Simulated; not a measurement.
Values are calculated unless marked as measured or tabulated.
All-electron atom: Re III in [Xe] 4f14 5d5 (the NIST ground configuration).

Code: a radial shooting solver on a logarithmic mesh with Libxc functionals. Model: scalar-relativistic Kohn-Sham, PBEsol, spin-polarised, spherical densities, finite nucleus; open shells are filled with parallel spins first (spin-orbit coupling, left out, can overturn this in heavy ions); Fermi nuclear charge, rms radius 5.3698 fm.

Energy parts (eV):
| part | energy |
|---|---|
| total | -453989.69 |
| kinetic | 501453.87 |
| electron-nucleus | -1122579.53 |
| Hartree | 175987.16 |
| exchange-correlation | -8851.18 |

Orbitals (lengths in bohr, moments of r in powers of bohr):
orbital	occ.	eigenvalue (eV)	<r^2>
1s up	1	-71626.57	0.0004483
1s down	1	-71626.58	0.0004483
2s up	1	-12433.37	0.006880
2s down	1	-12433.12	0.006880
2p up	3	-10856.82	0.005709
2p down	3	-10856.62	0.005709
3s up	1	-2890.850	0.04461
3s down	1	-2890.764	0.04460
3p up	3	-2425.771	0.04542
3p down	3	-2425.675	0.04542
3d up	5	-1897.444	0.03765
3d down	5	-1897.272	0.03765
4s up	1	-615.8699	0.2193
4s down	1	-615.6420	0.2193
4p up	3	-463.2370	0.2499
4p down	3	-463.0207	0.2498
4d up	5	-271.5400	0.2898
4d down	5	-271.2810	0.2894
4f up	7	-58.8277	0.4236
4f down	7	-58.3243	0.4148
5s up	1	-102.5326	1.215
5s down	1	-100.3557	1.194
5p up	3	-64.6501	1.663
5p down	3	-61.7726	1.628
5d up	5	-22.7044	3.641
5d down	0	-19.0518	3.747

The highest occupied level is 5d up at -22.704 eV. The electron density at the nucleus is 1.647e+06 e/bohr^3 (large components only). The density falls to 0.001 e/bohr^3 at r = 3.66 bohr. The spin density at the nucleus is -23.93 e/bohr^3 (1s -0.18, 2s -1.76, 3s 0.11, 4s 1.77, 5s -23.86). Summed over all electrons, <r^2> = 41.98 bohr^2, which gives a Langevin (diamagnetic) susceptibility term of -33.2 x 10^-6 cm^3/mol. Spin moment in Bohr magnetons: 5. For comparison, the ionisation energy in NIST's Atomic Spectra Database is 27 eV (theoretical). In exact Kohn-Sham theory the highest level is minus the ionisation energy, but local and semilocal functionals leave it too shallow, through self-interaction and a potential that decays too fast; potentials with the right tail come closer.

Timing: the calculation behind this took 0.26 s of wall time on one thread (processor not recorded).
